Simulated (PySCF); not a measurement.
Geometry (Å), atoms numbered from 1 in this order:
```xyz
15

Ni   -0.269   -0.412   -0.164
P    -0.184   -0.333    1.980
H     0.483    0.712    2.693
H     0.421   -1.382    2.737
H    -1.362   -0.277    2.785
P     1.767   -0.371   -0.835
H     2.653   -1.458   -0.568
H     2.708    0.632   -0.443
H     2.096   -0.292   -2.222
P    -1.158    1.431   -0.810
H    -2.518    1.752   -0.515
H    -1.261    1.764   -2.195
H    -0.660    2.716   -0.428
C    -1.107   -1.816   -0.775
O    -1.643   -2.743   -1.196
```

Geometry: PBE0-D3(BJ)/def2-SVP; GIAO shifts from PySCF, gas phase, non-relativistic, averaged over equivalent atoms.

At B3LYP/pcSseg-1 (pcSseg-2 on Ni) (224 basis functions, 39 s wall time on 1 thread of an Arm Neoverse V2, shared host):
```csv
atoms,δ (ppm)
P2/P6/P10,-193.4
H3/H4/H5/H7/H8/H9/H11/H12/H13,3.37
C14,210.0
O15,395.9
```

Referencing at the same level of theory: $^{31}$P (297.42 ppm) against H3PO4; TMS for $^{1}$H (31.38 ppm) and $^{13}$C (179.24 ppm); $^{17}$O (334.04 ppm) vs H2O.

Q: Estimate the result of repeating the calculation with PBE/pcSseg-1 (pcSseg-2 on Ni).

A: 
```tsv
atoms	δ at PBE/pcSseg-1 (pcSseg-2 on Ni)	change
P2/P6/P10	-203.5	-10.1
H3/H4/H5/H7/H8/H9/H11/H12/H13	3.62	+0.25
C14	200.7	-9.3
O15	391.7	-4.2
```

References, each an isolated molecule treated in the same way: H3PO4 for $^{31}$P (295.64 ppm); TMS for $^{1}$H (31.20 ppm), $^{13}$C (180.03 ppm); H2O for $^{17}$O (334.63 ppm).

The largest change is at P2/P6/P10 (phosphorus bonded to Ni, 3 H). Cost: 224 basis functions, 2.5 min wall time on 1 thread of an Arm Neoverse V2, shared host.

Unscaled 17O shifts of doubly bonded oxygen tend to come out too high, by tens of ppm or more. Experimental scales use liquid or dissolved standards, which lie at an offset from isolated H2O (liquid H2O: subtract about 36 ppm) and H3PO4.
